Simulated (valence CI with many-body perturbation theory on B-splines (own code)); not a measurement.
The numbers below are computed, except where a source is named.
# From CI to CI+MBPT in Sg XCIV

Level of theory: relativistic CI+MBPT: three valence electrons over a frozen Dirac-Fock core [Ne], radial functions for each j: 11 s, 11 p, 9 d, 7 f, 5 g, 2 h, 1 i, with the one-electron correlation potential Σ1, the two-electron term Σ2, the three-electron term Σ3, Breit, model QED; selected CI, second order for the rest (own B-spline code, finite nucleus).

The last digits are not significant, and no measured levels were compared; by estimate large intervals hold to a few tenths of a per cent, small ones and those within an open d or f shell to about a per cent.

Each rung adds one term. CI alone is the Dirac-Coulomb CI over the frozen core; QED comes last and gives the full result, which names the levels. Energies are above (3s^2 3p1/2) J=1/2 on the same rung, in × 10³ cm⁻¹.

Levels are named by their leading jj configuration (3d3/2^4 stands for four electrons in 3d with j = 3/2), which in mixed levels can hold well under half, so a name can repeat and another be missing. Letters in brackets count levels of one name in rising energy.

| Level | CI alone |
| --- | --- |
| (3s 3p1/2^2) J=1/2 | 2480.4 |
| (3s^2 3p3/2) J=3/2 | 18107 |
| (3s 3p1/2 3p3/2) J=3/2 [a] | 20158 |
| (3s 3p1/2 3p3/2) J=5/2 | 20426 |
| (3s 3p1/2 3p3/2) J=3/2 [b] | 20602 |
| (3s 3p1/2 3p3/2) J=1/2 | 20797 |
| (3s^2 3d3/2) J=3/2 | 21247 |
| (3s 3p1/2 3d3/2) J=3/2 [a] | 22861 |
| (3s 3p1/2 3d3/2) J=5/2 | 23153 |
| (3p1/2^2 3p3/2) J=3/2 | 23139 |
| (3s 3p1/2 3d3/2) J=1/2 | 23516 |
| (3s 3p1/2 3d3/2) J=3/2 [b] | 23710 |
| (3s^2 3d5/2) J=5/2 | 24540 |
| (3p1/2^2 3d3/2) J=3/2 | 25845 |
| (3s 3p1/2 3d5/2) J=5/2 [a] | 26634 |
| (3s 3p1/2 3d5/2) J=7/2 | 26872 |

What do these energies become with core correlation, Breit and QED?

(3s 3p1/2^2) J=1/2 2488.5 (+8.11); (3s^2 3p3/2) J=3/2 17916 (-190.80); (3s 3p1/2 3p3/2) J=3/2 [a] 19972 (-185.48); (3s 3p1/2 3p3/2) J=5/2 20216 (-209.73); (3s 3p1/2 3p3/2) J=3/2 [b] 20390 (-212.08); (3s 3p1/2 3p3/2) J=1/2 20605 (-191.51); (3s^2 3d3/2) J=3/2 21012 (-234.98); (3s 3p1/2 3d3/2) J=3/2 [a] 22630 (-230.94); (3s 3p1/2 3d3/2) J=5/2 22894 (-259.83); (3p1/2^2 3p3/2) J=3/2 22930 (-208.32); (3s 3p1/2 3d3/2) J=1/2 23279 (-236.52); (3s 3p1/2 3d3/2) J=3/2 [b] 23478 (-232.27); (3s^2 3d5/2) J=5/2 24238 (-300.99); (3p1/2^2 3d3/2) J=3/2 25615 (-230.20); (3s 3p1/2 3d5/2) J=5/2 [a] 26342 (-292.59); (3s 3p1/2 3d5/2) J=7/2 26549 (-323.02).

How does the ionisation energy move along the ladder, and which term matters most?

CI alone 16873, + Σ1 16874, + Σ2 16874, + Σ3 16874, + Breit 16833, + QED 16828 eV. The largest step is Breit, -41 eV. NIST lists 16800 ± 400 eV (theoretical).

The calculation behind this needed 99 s on one thread of Arm Neoverse V1. The host was shared with other jobs, which can slow a run.
